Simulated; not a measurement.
All-electron atom: Ra in [Hg] 6p5 7s2 7p1 (not the ground configuration). Calculated with a radial shooting solver on a logarithmic mesh with Libxc functionals: scalar-relativistic Kohn-Sham, BLYP, spin-polarised, spherical densities, finite nucleus; open shells are filled with parallel spins first (spin-orbit coupling, left out, can overturn this in heavy ions); Fermi nuclear charge, rms radius 5.7211 fm.

Normalised radial functions P(r) = r R(r), r in bohr:

r         6d down
0.002979   0.0001
0.004135   0.0002
0.005787   0.0005
0.008033   0.0012
0.01124    0.0029
0.0156     0.0065
0.02166    0.0140
0.03031    0.0288
0.04208    0.0530
0.05888    0.0860
0.08174    0.1117
0.1135     0.0985
0.1588     0.0137
0.2204    -0.1100
0.3084    -0.1580
0.4282    -0.0300
0.5944     0.1848
0.8318     0.2536
1.155      0.0481
1.616     -0.3033
2.243     -0.5477
3.114     -0.5719
4.357     -0.4161
6.048     -0.2173
8.464     -0.0751
11.75     -0.0162
16.31     -0.0018

6d down (empty): eigenvalue -3.114 eV, 3 radial nodes at r = 0.165, 0.449, 1.21 bohr, <r> = 3.46 bohr, 90 % of the charge inside 5.33 bohr.

Timing: the calculation behind this needed 0.35 s of wall time on one thread (processor not recorded).
